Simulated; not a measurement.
Input:

Input:
```yaml
crystal:
  periodic: [false, false, false]
  atoms:
    - {symbol: Cs, position_ang: [-0.00000000, -0.00000000, -0.69879311]}
    - {symbol: Cl, position_ang: [0.00000000, 0.00000000, 2.26080125]}
basis:
  gaussian:
    orbitals: def2-TZVPP
hamiltonian:
  xc: pbe
magnetization: {spin_polarized: false}
correlation: {method: rpa, electrons: outside_noble_gas}
```

Q: What final total energy does it print?

A: -479.76396 Eh (RPA@PBE/def2-TZVPP). The basis has 78 functions.
